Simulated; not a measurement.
Reactions of `BO[SiH2]S[SiH3]`.

Computed with an electronic-structure code on PBE0-D4/def2-TZVP structures; ΔE is electronic, products minus reactants. CCSD(T)/CBS is the MP2 limit (def2-TZVPP, def2-QZVPP) plus CCSD(T) − MP2 in def2-TZVPP, frozen cores. This one scheme is used for every species, atoms too. No spin–orbit coupling; open shells (•) take unrestricted orbitals. Spin–orbit coupling would lower the free atoms: a little for B, O, S, Si. One conformer a species, not always the lowest. Close contacts that the SMILES don't draw, and that count in the energies: Cl···B 2.33 Å in `B[Si](O)([SiH3])Cl`.

```
                                                                            reaction  HF/CBS(def2) (eV)  MP2/CBS(def2) (eV)  CCSD(T)/CBS(def2) (eV)
                                   `BO[SiH2]S[SiH3]` + NH₃ → `BO[SiH2]N` + `[SiH3]S`              -0.14                0.12                    0.08
                                   `BO[SiH2]S[SiH3]` + NH₃ → `N[SiH2]S[SiH3]` + `BO`               0.43                0.39                    0.39
                                  `BO[SiH2]S[SiH3]` + HCl → `[SiH3]S[SiH2]Cl` + `BO`               0.00               -0.12                   -0.08
    `BO[SiH2]S[SiH3]` + `O[SiH]([SiH3])Cl` → `B[Si](O)([SiH3])Cl` + `O[SiH2]S[SiH3]`               2.21                1.75                    1.74
                                `BO[SiH2]S[SiH3]` + CH₃SH → `BO[SiH2]SC` + `[SiH3]S`               0.06                0.09                    0.08
                                             `BO[SiH2]S[SiH3]` → `OB(S)[SiH2][SiH3]`               1.89                1.69                    1.52
                       `BO[SiH2]S[SiH3]` + `CC(C)=N` → `CC(C)=N[SiH3]` + `BO[SiH2]S`               0.26                0.39                    0.38
                                     `BO[SiH2]S[SiH3]` → B• + 7 H• + O• + S• + 2 Si•              32.30               42.78                   42.33
                               `BO[SiH2]S[SiH3]` + `OCS` → `BSCO` + `O[SiH2]S[SiH3]`               0.45                0.19                    0.22
`BO[SiH2]S[SiH3]` + `[NH2][Al]([NH2])[F]` → `[NH2][Al]([F])[NH][SiH3]` + `BO[SiH2]S`              -0.09                0.10                    0.06
```

Largest T1 diagnostic: 0.014, for `OB(S)[SiH2][SiH3]`.

Wall-clock times of runs on species here (2 to 14 atoms): PBE0-D4/def2-TZVPP single point (21 runs), 0.2 to 7 s each on 2 to 4 threads; MP2/def2-QZVPP single point (16 runs), 5.5 to 62 s each on 2 to 4 threads; PBE0-D4/def2-TZVP relaxation (21 runs), 0.65 s to 2.4 min each on 2 to 4 threads; CCSD(T)/def2-TZVPP single point (21 runs), 0.25 s to 5.4 min each on 2 to 4 threads, plus one NVIDIA H100 GPU for one of the runs. They ran on various AMD EPYC, Arm Neoverse and Intel Xeon processors (where recorded). Some hosts and some GPUs were shared with other jobs. The program was a development build.
